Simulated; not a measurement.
Values are calculated unless marked as measured or tabulated.
The californium ion Cf11+, configuration [Hg] 5f(5/2: 4, 7/2: 0) 6p(1/2: 1, 3/2: 2) (not the ground configuration). Level of theory: Dirac Kohn-Sham, PBE, spin-unpolarised, spherical densities, finite nucleus; Fermi nuclear charge, rms radius 5.84 fm (estimated from 0.836 A^(1/3) + 0.57 fm) (a radial shooting solver on a logarithmic mesh with Libxc functionals).

X-ray form factor f0, the Fourier transform of the density (f0(0) = 87):

sin(theta)/lambda (1/angstrom),f0 (electrons)
0.05,86.506
0.1,85.068
0.15,82.810
0.2,79.914
0.25,76.587
0.3,73.032
0.4,65.894
0.5,59.381
0.6,53.773
0.8,44.945
1,38.353
1.25,32.047
1.5,27.035
2,19.681

Timing: the calculation behind this needed 0.24 s of wall time on one thread (processor not recorded).
